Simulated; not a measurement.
The radon ion Rn33+, configuration [Kr] 4d10 4f7.

Calculated with a radial shooting solver on a logarithmic mesh with Libxc functionals: scalar-relativistic Kohn-Sham, PBE, spin-unpolarised, spherical densities, point nucleus.

Energy parts (hartree):
part                       energy
total                 -22990.9595
kinetic                26464.9995
electron-nucleus      -55400.3917
Hartree                 6317.1216
exchange-correlation    -372.6889

Orbitals (lengths in bohr, moments of r in powers of bohr):
orbital  occ.  eigenvalue (hartree)       <r^4>
1s          2             -3668.615   2.775e-07
2s          2             -703.1682  0.00003924
2p          6             -602.5350  0.00003373
3s          2             -204.4071    0.001377
3p          6             -175.9190    0.001568
3d         10             -148.8553    0.001196
4s          2             -78.20708     0.02532
4p          6             -68.45174     0.03234
4d         10             -58.00167     0.03705
4f          7             -47.08734     0.03403

The highest occupied level is 4f at -1281.3 eV. Summed over all electrons, <r^2> = 4.304 bohr^2, which gives a Langevin (diamagnetic) susceptibility term of -3.41 x 10^-6 cm^3/mol. The density falls to 0.001 e/bohr^3 at r = 1.11 bohr. For comparison, the ionisation energy in NIST's Atomic Spectra Database is 1310 eV (theoretical). In exact Kohn-Sham theory the highest level is minus the ionisation energy, but local and semilocal functionals leave it too shallow, through self-interaction and a potential that decays too fast; potentials with the right tail come closer.

Beside tabulated values, note that spin-unpolarised runs miss the spin-polarisation part of the exchange energy of open shells, and scalar-relativistic runs lack spin-orbit coupling.

Time and hardware: the run behind this needed 0.16 s (wall time) on one thread (processor not recorded).
